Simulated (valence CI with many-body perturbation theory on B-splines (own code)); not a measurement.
## Which ion has this spectrum?

A relativistic CI+MBPT calculation for an atom or ion with 32 electrons gives these levels (× 10³ cm⁻¹):

| J | Parity | E | g |
| --- | --- | --- | --- |
| 0 | even | 0.00 |  |
| 1 | even | 10570 | 1.49 |
| 2 | even | 10625 | 1.15 |
| 2 | odd | 12362 | 1.49 |
| 1 | odd | 12569 | 1.13 |
| 2 | odd | 13141 | 0.75 |
| 1 | odd | 13441 | 0.83 |
| 1 | even | 14954 | 0.47 |
| 2 | even | 15021 | 1.09 |
| 2 | odd | 15077 | 1.28 |
| 3 | odd | 15100 | 1.10 |
| 3 | even | 16852 | 1.32 |
| 2 | even | 16975 | 1.04 |
| 3 | even | 17740 | 0.81 |

The energies are calculated, and their last digits are not significant.

Problem. Which is it?
A. Og86+
B. Lv84+
C. Mc83+
D. Ts85+

Solution. A. Og86+, ground level (4s^2 4p1/2^2) J=0.

Time and hardware: the calculation behind this took 67 s of wall time on one thread of AMD EPYC 9R45 (Zen 5). The host was shared, so the time is rough.
